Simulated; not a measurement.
Reactions of `C[SiH2][SiH]1C=N1`.

Gas-phase electronic energies from the program, PBE0-D4/def2-TZVP geometries. CBS: MP2 limit from def2 TZ/QZ plus the TZ coupled-cluster correction, frozen cores. For Sc outer-core shells are correlated without core-valence functions, which leaves a few kJ/mol of doubt a bond. Scalar relativity is left out up to krypton. One conformer a species, not always the lowest. Close contacts that the SMILES don't draw, and that count in the energies: Cl···Al 2.55 Å in `C[O][AlH][CH2]Cl`; Cl···Al 2.46 Å in `C[SiH2][AlH][CH2]Cl`.

(1) Order these by ΔE at CCSD(T)/CBS, lowest first. (An estimate is asked.)
A. `C[SiH2][SiH]1C=N1` + `OC(F)F` → `O[SiH]1C=N1` + `C[SiH2]C(F)F`
B. `C[SiH2][SiH]1C=N1` + `[OH][Sc]([Cl])[Cl]` → `C[O][Sc]([Cl])[Cl]` + `[SiH3][SiH]1C=N1`
C. `C[SiH2][SiH]1C=N1` + `C[O][AlH][CH2]Cl` → `CO[SiH]1C=N1` + `C[SiH2][AlH][CH2]Cl`
D. `C[SiH2][SiH]1C=N1` + `CC(F)F` → `C[SiH]1C=N1` + `C[SiH2]C(F)F`
E. `C[SiH2][SiH]1C=N1` + `[SiH3]OP` → `[SiH3][SiH]1C=N1` + `C[SiH2]OP`
F. `C[SiH2][SiH]1C=N1` + `N=C(N)F` → `C[SiH2]C(=N)N` + `F[SiH]1C=N1`

Largest T1 diagnostic: 0.017, for `[SiH3][SiH]1C=N1`.

Answers

(1) F (-147.7 kJ/mol), A (-79.2 kJ/mol), E (-9.6 kJ/mol), D (+18.7 kJ/mol), C (+40.4 kJ/mol), B (+85.6 kJ/mol).

Wall-clock times of runs on species here (5 to 13 atoms): PBE0-D4/def2-TZVP relaxation (17 runs), 5.5 s to 2.4 min each; PBE0-D4/def2-TZVP vibrational analysis (11 runs), 22 s to 3.6 min each. They ran on 2 to 4 threads of various AMD EPYC, Arm Neoverse and Intel Xeon processors (where recorded). Some hosts were shared with other jobs. The program was a development build.
